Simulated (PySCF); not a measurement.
# The 16-electron isoelectronic series, spin-free X2C

All values are computed (PySCF 2.14, energy differences of UHF-based or UKS calculations, no spin-orbit coupling). Each ion has its own even-tempered basis scaled to its charge (17s13p4d4f for the first); frozen: 1s2. Ionisation energies in eV.

```json
{"ion": "Ac⁷³⁺", "configuration": "[Ne] 3s2 3p4 (3P)", "UHF": "9534.4", "LDA": "9536.6", "PBE": "9538.9", "PBE0": "9538.3", "r2SCAN": "9538.1", "MP2 (outer shells)": "9535.8", "CCSD (outer shells)": "9535.8", "NIST (with spin-orbit, Breit and QED)": "9290 ± 90 (t)"}
{"ion": "Th⁷⁴⁺", "configuration": "[Ne] 3s2 3p4 (3P)", "UHF": "9796.7", "LDA": "9798.8", "PBE": "9801.2", "PBE0": "9800.6", "r2SCAN": "9800.5", "MP2 (outer shells)": "9798.1", "CCSD (outer shells)": "9798.1", "NIST (with spin-orbit, Breit and QED)": "9540 ± 90 (t)"}
{"ion": "Pa⁷⁵⁺", "configuration": "[Ne] 3s2 3p4 (3P)", "UHF": "10063.1", "LDA": "10065.2", "PBE": "10067.7", "PBE0": "10067.0", "r2SCAN": "10066.9", "MP2 (outer shells)": "10064.4", "CCSD (outer shells)": "10064.5", "NIST (with spin-orbit, Breit and QED)": "9790 ± 100 (t)"}
{"ion": "U⁷⁶⁺", "configuration": "[Ne] 3s2 3p4 (3P)", "UHF": "10333.7", "LDA": "10335.8", "PBE": "10338.3", "PBE0": "10337.7", "r2SCAN": "10337.6", "MP2 (outer shells)": "10335.1", "CCSD (outer shells)": "10335.1", "NIST (with spin-orbit, Breit and QED)": "10040 ± 110 (t)"}
{"ion": "Np⁷⁷⁺", "configuration": "[Ne] 3s2 3p4 (3P)", "UHF": "10608.5", "LDA": "10610.6", "PBE": "10613.1", "PBE0": "10612.5", "r2SCAN": "10612.4", "MP2 (outer shells)": "10610.0", "CCSD (outer shells)": "10610.0", "NIST (with spin-orbit, Breit and QED)": "10300 ± 120 (t)"}
{"ion": "Pu⁷⁸⁺", "configuration": "[Ne] 3s2 3p4 (3P)", "UHF": "10887.6", "LDA": "10889.6", "PBE": "10892.2", "PBE0": "10891.6", "r2SCAN": "10891.5", "MP2 (outer shells)": "10889.0", "CCSD (outer shells)": "10889.0", "NIST (with spin-orbit, Breit and QED)": "10570 ± 120 (t)"}
{"ion": "Am⁷⁹⁺", "configuration": "[Ne] 3s2 3p4 (3P)", "UHF": "11171.0", "LDA": "11172.9", "PBE": "11175.6", "PBE0": "11174.9", "r2SCAN": "11174.9", "MP2 (outer shells)": "11172.4", "CCSD (outer shells)": "11172.4", "NIST (with spin-orbit, Breit and QED)": "10830 ± 140 (t)"}
{"ion": "Bk⁸¹⁺", "configuration": "[Ne] 3s2 3p4 (3P)", "UHF": "11750.7", "LDA": "11752.6", "PBE": "11755.3", "PBE0": "11754.7", "r2SCAN": "11754.7", "MP2 (outer shells)": "11752.1", "CCSD (outer shells)": "11752.1", "NIST (with spin-orbit, Breit and QED)": "11380 ± 160 (t)"}
{"ion": "Cf⁸²⁺", "configuration": "[Ne] 3s2 3p4 (3P)", "UHF": "12047.2", "LDA": "12048.9", "PBE": "12051.8", "PBE0": "12051.1", "r2SCAN": "12051.2", "MP2 (outer shells)": "12048.6", "CCSD (outer shells)": "12048.6", "NIST (with spin-orbit, Breit and QED)": "11650 ± 170 (t)"}
```

Problem. Interpolate the row of Cm⁸⁰⁺.

Solution. configuration [Ne] 3s2 3p4 (3P); UHF 11458.6; LDA 11460.5; PBE 11463.2; PBE0 11462.6; r2SCAN 11462.6; MP2 (outer shells) 11460.1; CCSD (outer shells) 11460.1; NIST (with spin-orbit, Breit and QED) 11100 ± 150 (t).

Each ion has its own basis, so a series isn't perfectly smooth.

NIST values marked (s) are semi-empirical, (t) theoretical. Open shells are high-spin determinants of the terms that Hund's rules give; for the heavier ions, far from LS coupling, these are not the ground levels.

Spin-orbit coupling of the open shells is absent from the calculated values and included in NIST's; it grows fast with Z.
